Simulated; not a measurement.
The gradient vanishes at this geometry of PH4 (point group C4v).

```xyz
5

P      0.0000     0.0000     0.5689
H      1.3813     0.0000    -0.1422
H      0.0000     1.3813    -0.1422
H     -1.3813     0.0000    -0.1422
H      0.0000    -1.3813    -0.1422
```
Charge 0, spin multiplicity 2.

Question: A frequency calculation with PBE/6-31G, unrestricted follows. What does it show?

Answer: First-order saddle, 1140i cm⁻¹. Vibrational wavenumbers (cm⁻¹): 1140i, 680, 680, 883, 1272, 1346, 1598, 1598, 1820. The lowest imaginary mode moves mainly H2, H3, H4, H5. Stepping along it and relaxing lowers the energy by 26.2 kcal/mol: the bonds are kept, in a shape that is four-coordinate with largest angles of 173° and 97° (that point against this one: H–P 1.45/1.61 against 1.55 Å; sorted bond angles differing by up to 47°), and the point group is then C2v (minimum). At the final point <S²> = 0.76.
